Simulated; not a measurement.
Reactions of `NC(F)S`.

Calculated with an electronic-structure code (gas phase, PBE0-D4/def2-TZVP geometries, no zero-point term in ΔE). CBS: MP2 limit from def2 TZ/QZ plus the TZ coupled-cluster correction, frozen cores. This one scheme is used for every species, atoms too. DFT in def2-TZVPP. Open shells (•) are unrestricted, without spin–orbit coupling. Spin–orbit coupling would lower the free atoms: a little for C, F, S. For Se outer-core shells are correlated without core-valence functions, so the limit isn't a true one: a few kJ/mol of doubt a bond, and 10 to 20 or more in all where bonds break to atoms. Scalar relativity is left out up to krypton. One conformer a species, not always the lowest.

| reaction | ωB97X-V (kJ/mol) | CCSD/CBS(def2) (kJ/mol) | PBE0-D4 (kJ/mol) | ωB97M-V (kJ/mol) | CCSD(T)/CBS(def2) (kJ/mol) |
| --- | --- | --- | --- | --- | --- |
| `NC(F)S` + H₂ → `NCS` + H–F | -58 | -78 | -64 | -60 | -74 |
| `NC(F)S` + `O[SiH3]` → `NC(F)O[SiH3]` + H₂S | -26 | -22 | -20 | -24 | -20 |
| `NC(F)S` → C• + F• + 4 H• + N• + S• | 2758 | 2687 | 2752 | 2761 | 2739 |
| `NC(F)S` → `[CH]F` + `NS` | 422 | 411 | 443 | 415 | 416 |
| `NC(F)S` + H₂ → `FCS` + NH₃ | -61 | -71 | -61 | -62 | -66 |
| `NC(F)S` + CH₃SH → `CSC(N)F` + H₂S | -24 | -23 | -22 | -24 | -25 |
| `NC(F)S` + NH₃ → `NC(N)S` + H–F | 4 | -8 | -3 | 2 | -10 |
| `NC(F)S` + H₂Se → `FC(S)[SeH]` + NH₃ | 14 | 7 | 13 | 12 | 5 |

Largest T1 diagnostic: 0.018, for `[CH]F`.

Wall-clock times of runs on species here (2 to 11 atoms): PBE0-D4/def2-TZVPP single point (16 runs), 0.05 to 7 s each; PBE0-D4/def2-TZVP vibrational analysis (15 runs), 0.15 s to 4.3 min each. They ran on 2 to 4 threads of various AMD EPYC, Arm Neoverse and Intel Xeon processors (where recorded). Some hosts were shared, so the times are rough. The program was a development build.
